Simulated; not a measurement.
Trial structure: CuH, multiplicity 3.

```xyz
2

Cu     0.0123    -0.0352    -0.8325
H     -0.0123     0.0352     0.8325
```
Charge 0, spin multiplicity 3.

Task: Where does a relaxation with CAM-B3LYP/def2-TZVP, unrestricted take it?

Result: After 4 energy evaluations the energy has fallen by 0.67 kcal/mol and the intended bonds are there. The end point (C∞v): minimum.

Final geometry:
```xyz
2

Cu     0.0116    -0.0332    -0.7862
H     -0.0116     0.0332     0.7862
```

At this level the state lies 56.0 kcal/mol above the end found at multiplicity 1. At the end point <S²> = 2.00. Bonds are judged by distance (1.2 times the sum of covalent radii, 1.32 for bridging hydrogen, 1.5 where pieces are held stiffly; atoms across a flat four-ring of two O, N, S or halogen bridges, and doubly bridged s-block atoms, are not joined).
